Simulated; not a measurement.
Gas-phase electronic energies from the program, PBE0-D4/def2-TZVP geometries. CCSD(T)/CBS is the MP2 limit (def2-TZVPP, def2-QZVPP) plus CCSD(T) − MP2 in def2-TZVPP, frozen cores. This one scheme is used for every species. Functionals use def2-TZVPP. B3LYP here is the variant with VWN-RPA as its local correlation; programs differ in this. Each species was taken in one conformer, which may not be the lowest.

Reaction (formal exchange of groups at the Si–C bond): `O=COC[SiH2]S` + `BC` → `BC[SiH2]S` + `COC=O`

`O=COC[SiH2]S`:

Z-matrix (Å, degrees):
```
C
Si 1 1.892
O 1 1.438 2 111.1
H 1 1.093 2 110.5 3 122.3
H 1 1.091 2 110.4 3 -117.3
S 2 2.140 1 105.6 3 -169.6
H 2 1.483 1 109.3 3 -47.7
H 2 1.485 1 110.6 3 72.5
C 3 1.332 1 116.1 2 91.0
H 6 1.342 2 94.0 1 -147.0
O 9 1.196 3 126.0 1 0.2
H 9 1.099 3 108.9 1 179.9
```

`BC`:

Z-matrix (Å, degrees):
```
C
B 1 1.548
H 1 1.091 2 115.2
H 1 1.105 2 103.3 3 -114.8
H 1 1.091 2 115.2 3 130.4
H 2 1.199 1 120.9 3 -157.0
H 2 1.199 1 120.9 3 26.7
```

`BC[SiH2]S`:

Z-matrix (Å, degrees):
```
C
Si 1 1.889
B 1 1.535 2 108.0
H 1 1.095 2 103.9 3 -121.6
H 1 1.094 2 104.3 3 122.7
S 2 2.139 1 111.6 3 -173.6
H 2 1.483 1 111.5 3 -58.0
H 2 1.484 1 109.7 3 63.8
H 3 1.197 1 120.6 2 90.2
H 3 1.198 1 120.7 2 -86.1
H 6 1.344 2 94.8 1 -64.3
```

`COC=O`:

Z-matrix (Å, degrees):
```
C
O 1 1.427
H 1 1.091 2 110.5
H 1 1.087 2 105.9 3 119.7
H 1 1.091 2 110.5 3 -120.5
C 2 1.330 1 115.2 3 60.3
O 6 1.196 2 125.8 1 0.0
H 6 1.100 2 109.2 1 180.0
```

```csv
level,ΔE (kJ/mol),difference from CCSD(T)/CBS
PBE-D4,-34.8,1.4
r2SCAN-D4,-36.2,0.0
PBE0-D4,-36.6,-0.4
B3LYP-D4,-33.1,3.1
ωB97X-V,-34.3,1.9
B2PLYP,-35.8,0.4
PBE,-35.7,0.5
r2SCAN,-36.6,-0.4
HF/def2-TZVPP,-36.9,-0.7
MP2/def2-TZVPP,-39.6,-3.4
SCS-MP2/def2-TZVPP,-38.3,-2.1
CCSD(T)/def2-TZVPP,-37.2,-1.0
MP2/def2-QZVPP,-39.1,-2.9
SCS-MP2/def2-QZVPP,-37.8,-1.6
HF/CBS(def2),-37.1,-0.9
MP2/CBS(def2),-38.6,-2.4
CCSD(T)/CBS,-36.2,0
```

Largest T1 diagnostic among the species: 0.015.

CCSD(T)/CBS has its own doubt, a few kJ/mol and more with outer-core shells, so smaller differences from it don't rank the levels.

Wall times of runs on species here (7 to 12 atoms): PBE0-D4/def2-TZVPP single point (4 runs), 1.3 to 4.7 s each on 2 threads, plus one NVIDIA H100 GPU for one of the runs; r2SCAN-D4/def2-TZVPP single point (4 runs), 1.9 to 7.5 s each on 2 threads, plus one NVIDIA H100 GPU for one of the runs; MP2/def2-QZVPP single point (3 runs), 5.5 to 33 s each on 2 threads, plus one NVIDIA H100 GPU for one of the runs; PBE0-D4/def2-TZVP vibrational analysis (3 runs), 38 s to 3.4 min each on 2 threads. They ran on AMD EPYC 7R13 or Arm Neoverse V1 (where recorded). Some hosts and some GPUs were shared with other jobs. The program was a development build.
